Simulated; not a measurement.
The numbers below are computed, except where a source is named.
Sc4+, 17 electrons, occupied as [Ne] 3s2 3p4.5 4f0.5 (fractional occupations, a model configuration). Level of theory: scalar-relativistic Kohn-Sham, PBE, spin-polarised, spherical densities, finite nucleus; open shells are filled with parallel spins first; Fermi nuclear charge, rms radius 3.5459 fm (a radial shooting solver on a logarithmic mesh with Libxc functionals).

Normalised radial functions P(r) = r R(r), r in bohr:

r,3s up,3p up,4f up
0.004668,0.0928,0.0025,0.0000
0.005348,0.1046,0.0032,0.0000
0.006127,0.1176,0.0041,0.0000
0.006963,0.1310,0.0053,0.0000
0.007978,0.1466,0.0068,0.0000
0.00914,0.1634,0.0088,0.0000
0.01047,0.1814,0.0113,0.0000
0.012,0.2005,0.0145,0.0000
0.01374,0.2205,0.0186,0.0000
0.01562,0.2396,0.0235,0.0000
0.0179,0.2600,0.0301,0.0000
0.0205,0.2796,0.0383,0.0000
0.02349,0.2975,0.0486,0.0000
0.02691,0.3127,0.0615,0.0000
0.03059,0.3232,0.0763,0.0000
0.03505,0.3287,0.0954,0.0000
0.04015,0.3264,0.1186,0.0000
0.046,0.3144,0.1463,0.0000
0.0527,0.2903,0.1789,0.0000
0.0599,0.2548,0.2143,0.0000
0.06862,0.2018,0.2569,0.0000
0.07862,0.1320,0.3041,0.0001
0.09007,0.0456,0.3545,0.0001
0.1032,-0.0559,0.4064,0.0002
0.1173,-0.1617,0.4537,0.0003
0.1344,-0.2790,0.4985,0.0004
0.154,-0.3929,0.5324,0.0007
0.1764,-0.4917,0.5493,0.0011
0.2021,-0.5623,0.5420,0.0017
0.2315,-0.5906,0.5036,0.0026
0.2631,-0.5675,0.4339,0.0039
0.3015,-0.4816,0.3208,0.0060
0.3454,-0.3298,0.1673,0.0091
0.3957,-0.1179,-0.0219,0.0135
0.4533,0.1389,-0.2366,0.0199
0.5152,0.3997,-0.4480,0.0283
0.5903,0.6680,-0.6641,0.0407
0.6763,0.8956,-0.8507,0.0576
0.7748,1.0518,-0.9855,0.0802
0.8877,1.1152,-1.0509,0.1097
1.009,1.0851,-1.0418,0.1444
1.156,0.9694,-0.9607,0.1895
1.324,0.7941,-0.8218,0.2430
1.517,0.5944,-0.6500,0.3042
1.738,0.4046,-0.4731,0.3711
1.976,0.2567,-0.3234,0.4358
2.263,0.1418,-0.1961,0.4994
2.593,0.0689,-0.1062,0.5479
2.971,0.0291,-0.0507,0.5747
3.404,0.0105,-0.0211,0.5698
3.9,0.0031,-0.0074,0.5233
4.432,0.0008,-0.0023,0.4466
5.078,0.0002,-0.0006,0.3448
5.818,0.0000,-0.0001,0.2391
6.665,0.0000,0.0000,0.1458
7.636,0.0000,0.0000,0.0764
8.679,0.0000,0.0000,0.0355
9.943,0.0000,0.0000,0.0130
11.39,0.0000,0.0000,0.0038

3s up: eigenvalue -112.51 eV, 2 radial nodes at r = 0.0960, 0.422 bohr, <r> = 1.02 bohr, 90 % of the charge inside 1.51 bohr. 3p up: eigenvalue -90.004 eV, 1 radial node at r = 0.390 bohr, <r> = 1.07 bohr, 90 % of the charge inside 1.62 bohr. 4f up: eigenvalue -18.175 eV, 0 radial nodes, <r> = 3.50 bohr, 90 % of the charge inside 5.16 bohr.

Run time: the calculation behind this took 0.13 s on one thread of Intel Xeon Platinum 8375C. The host was shared with other jobs, which can slow a run.
